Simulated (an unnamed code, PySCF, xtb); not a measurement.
Energy difference R1 → P1 + P2, each structure at its B3LYP-D3(BJ)/def2-TZVP stationary point, reached from a drawn start (curvature not checked).
R1, FH7OSi2 (SMILES F.[SiH3]O[SiH3]) (charge 0, multiplicity 1):
| atom | x (Å) | y (Å) | z (Å) |
|---|---|---|---|
| Si | 1.5221 | -0.1143 | 0.5189 |
| O | -0.0045 | -0.0606 | -0.1424 |
| Si | -1.4941 | 0.4876 | 0.3589 |
| H | 2.4037 | -0.7426 | -0.4807 |
| H | 1.9671 | 1.2626 | 0.8252 |
| H | 1.4836 | -0.9106 | 1.7648 |
| H | -1.8903 | -0.2373 | 1.5859 |
| H | -2.4424 | 0.2246 | -0.7376 |
| H | -1.4068 | 1.9359 | 0.6464 |
| F | -0.0829 | -1.1066 | -2.6021 |
| H | -0.0554 | -0.7388 | -1.7372 |
P1, FH3Si (SMILES F[SiH3]) (charge 0, multiplicity 1, Z-matrix in Å and degrees):
```
Si
F 1 1.6061
H 1 1.4771 2 108.27
H 1 1.4771 3 110.64 2 -118.51
H 1 1.4771 3 110.64 4 -122.99
```
P2, H4OSi (SMILES O[SiH3]) (charge 0, multiplicity 1):
```xyz
6

Si    -0.395     0.027     0.055
O      1.199    -0.321     0.319
H     -0.617     1.485    -0.115
H     -0.911    -0.658    -1.156
H     -1.115    -0.455     1.250
H      1.840    -0.078    -0.353
```

```tsv
level	reaction energy (kcal/mol)	minus MP2/CBS(aug-cc-pV(T+d)Z, aug-cc-pV(Q+d)Z) + ΔCCSD(T)/aug-cc-pV(T+d)Z
GFN1-xTB	-13.16	-14.10
GFN2-xTB	-5.57	-6.52
HF/aug-cc-pV(D+d)Z	-4.63	-5.58
HF/aug-cc-pV(T+d)Z	-4.16	-5.10
HF/aug-cc-pV(Q+d)Z	-4.52	-5.47
SVWN5/def2-TZVPPD	4.60	3.66
PBE/def2-TZVPPD	-0.71	-1.65
PBE-D3(BJ)/def2-TZVPPD	1.24	0.29
BLYP/def2-TZVPPD	-3.10	-4.05
BLYP-D3(BJ)/def2-TZVPPD	1.09	0.14
BLYP-D4/def2-TZVPPD	0.99	0.05
revPBE/def2-TZVPPD	-3.32	-4.27
revPBE-D3(BJ)/def2-TZVPPD	0.82	-0.13
r2SCAN/def2-TZVPPD	-0.35	-1.29
B3LYP/def2-TZVPPD	-2.17	-3.11
B3LYP-D3(BJ)/def2-TZVPPD	1.34	0.39
B3LYP-D4/def2-TZVPPD	1.08	0.13
PBE0-D3(BJ)/def2-TZVPPD	1.34	0.39
PBE0-D4/def2-TZVPPD	1.28	0.33
BHLYP/def2-TZVPPD	-1.59	-2.54
BHLYP-D3(BJ)/def2-TZVPPD	1.35	0.40
M06-2X/def2-TZVPPD	1.06	0.11
CAM-B3LYP/def2-TZVPPD	-0.90	-1.85
CAM-B3LYP-D3(BJ)/def2-TZVPPD	1.07	0.12
wB97X-V/def2-TZVPPD	0.23	-0.71
wB97M-V/def2-TZVPPD	0.35	-0.60
B2PLYP-D3(BJ)/def2-TZVPPD	1.07	0.12
B2PLYP-D4/def2-TZVPPD	0.71	-0.24
MP2/aug-cc-pV(D+d)Z	1.32	0.37
MP2/aug-cc-pV(T+d)Z	1.73	0.78
MP2/aug-cc-pV(Q+d)Z	1.25	0.31
MP2/CBS(aug-cc-pV(T+d)Z, aug-cc-pV(Q+d)Z)	1.17	0.22
SCS-MP2/aug-cc-pV(D+d)Z	-0.04	-0.98
SCS-MP2/aug-cc-pV(T+d)Z	0.37	-0.57
SCS-MP2/aug-cc-pV(Q+d)Z	-0.12	-1.07
CCSD/aug-cc-pV(D+d)Z	0.20	-0.75
CCSD/aug-cc-pV(T+d)Z	0.67	-0.28
CCSD(T)/aug-cc-pV(D+d)Z	1.01	0.06
CCSD(T)/aug-cc-pV(T+d)Z	1.50	0.56
MP2/CBS(aug-cc-pV(T+d)Z, aug-cc-pV(Q+d)Z) + ΔCCSD(T)/aug-cc-pV(T+d)Z	0.95	0.00
```

 The comparison column counts from a level with limits of its own.

P less R. No zero-point or thermal terms. One arrangement of each flexible species, with no search for the lowest. No counterpoise correction.

Frozen-core correlation throughout. CBS: X⁻³ extrapolation of the correlation energy, Hartree–Fock from the larger set.

The values were computed with the unnamed code with Gaussian orbitals; PySCF for M06-2X and the D3/D4 terms; xtb for the GFN methods. Each number belongs to the level named beside it.
